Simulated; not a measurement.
Born–Oppenheimer molecular dynamics of BClFH4N (8 atoms, charge 0, multiplicity 1). It starts at the highest image of a converged band. Of that band: Neighbouring images differ by up to 1.3 eV, so the band resolves the path poorly. A vibrational analysis at the climbing image gives one clearly imaginary mode, 1259i cm⁻¹: a first-order saddle point.

All numbers below come from RKS PBE/cc-pVDZ.

```yaml
ensemble: NVE (velocity Verlet)
time_step: 0.5 fs
steps_asked: 200
starting_velocities_drawn_for: 100 K
seed: 6032
```

First frame:

```xyz
8
Properties=species:S:1:pos:R:3
B -0.083 0.150 0.271
N -0.125 0.262 1.821
H -0.898 -0.213 2.298
H 0.775 0.098 2.288
F 1.143 -0.168 -0.251
Cl -1.555 -0.622 -0.472
H -0.253 1.549 0.018
H -0.263 1.398 1.027
```

Question: What does the run give?

Answer: The run went to its last step.

| Property | Result |
| --- | --- |
| steps done | 200 |
| time covered | 100 fs |
| mean temperature over the second half | 1661 K |
| spread of the potential energy over the second half | 7.2 meV per atom |
| mean potential energy of the second half above the start | -151.4 meV per atom |

The conserved energy stayed within 0.11 meV per atom of its start (net change 0.0036 meV per atom), so the integration is sound. The kinetic energy rose, since the run started high on the potential surface and went downhill. It ends in pieces (BClFH2N + H2), so much of that is their flight and rotation, not heat. A run of 0.1 ps of so small a system gives no equilibrium averages. The orbitals stay closed-shell, which can raise the energy where a bond breaks towards radicals; this wasn't checked here.

Question: What happens to the structure?

Answer: Between its relaxed ends the band would form B1–H7, N2–H8 and break H7–H8. These pairs go: B1–H7 1.43 → 9.42 Å, N2–H8 1.39 → 10.86 Å, H7–H8 1.02 → 0.81 Å. In the last frame they stand as before the step (other bonds may differ from the relaxed reactants and products). It ends as BClFH2N + H2. Pairs count as bonded within 1.25 times the sum of covalent radii (0.12 Å more for H–H). Another seed would give other details.

Question: How do temperature and energy run in time?

Answer: 
```json
{"time (fs)": "0", "T (K)": "100", "potential energy less start (eV)": "0.000", "conserved less start (meV/atom)": "0.00"}
{"time (fs)": "5", "T (K)": "134", "potential energy less start (eV)": "-0.026", "conserved less start (meV/atom)": "0.03"}
{"time (fs)": "10", "T (K)": "427", "potential energy less start (eV)": "-0.253", "conserved less start (meV/atom)": "0.04"}
{"time (fs)": "15", "T (K)": "1048", "potential energy less start (eV)": "-0.735", "conserved less start (meV/atom)": "0.00"}
{"time (fs)": "20", "T (K)": "1567", "potential energy less start (eV)": "-1.139", "conserved less start (meV/atom)": "-0.08"}
{"time (fs)": "25", "T (K)": "1901", "potential energy less start (eV)": "-1.397", "conserved less start (meV/atom)": "-0.07"}
{"time (fs)": "30", "T (K)": "1914", "potential energy less start (eV)": "-1.407", "conserved less start (meV/atom)": "0.00"}
{"time (fs)": "35", "T (K)": "1616", "potential energy less start (eV)": "-1.176", "conserved less start (meV/atom)": "-0.01"}
{"time (fs)": "40", "T (K)": "1547", "potential energy less start (eV)": "-1.123", "conserved less start (meV/atom)": "-0.07"}
{"time (fs)": "45", "T (K)": "1505", "potential energy less start (eV)": "-1.090", "conserved less start (meV/atom)": "0.02"}
{"time (fs)": "50", "T (K)": "1576", "potential energy less start (eV)": "-1.144", "conserved less start (meV/atom)": "0.02"}
{"time (fs)": "55", "T (K)": "1694", "potential energy less start (eV)": "-1.237", "conserved less start (meV/atom)": "-0.06"}
{"time (fs)": "60", "T (K)": "1681", "potential energy less start (eV)": "-1.226", "conserved less start (meV/atom)": "-0.03"}
{"time (fs)": "65", "T (K)": "1687", "potential energy less start (eV)": "-1.230", "conserved less start (meV/atom)": "0.03"}
{"time (fs)": "70", "T (K)": "1715", "potential energy less start (eV)": "-1.253", "conserved less start (meV/atom)": "-0.02"}
{"time (fs)": "75", "T (K)": "1700", "potential energy less start (eV)": "-1.242", "conserved less start (meV/atom)": "-0.06"}
{"time (fs)": "80", "T (K)": "1693", "potential energy less start (eV)": "-1.235", "conserved less start (meV/atom)": "-0.01"}
{"time (fs)": "85", "T (K)": "1598", "potential energy less start (eV)": "-1.162", "conserved less start (meV/atom)": "0.00"}
{"time (fs)": "90", "T (K)": "1495", "potential energy less start (eV)": "-1.082", "conserved less start (meV/atom)": "-0.05"}
{"time (fs)": "95", "T (K)": "1647", "potential energy less start (eV)": "-1.200", "conserved less start (meV/atom)": "-0.06"}
{"time (fs)": "100", "T (K)": "1783", "potential energy less start (eV)": "-1.305", "conserved less start (meV/atom)": "0.00"}
```

Time of the run: 6.7 min on 1 thread of Arm Neoverse V1, on a shared host, peak memory 0.12 GiB.
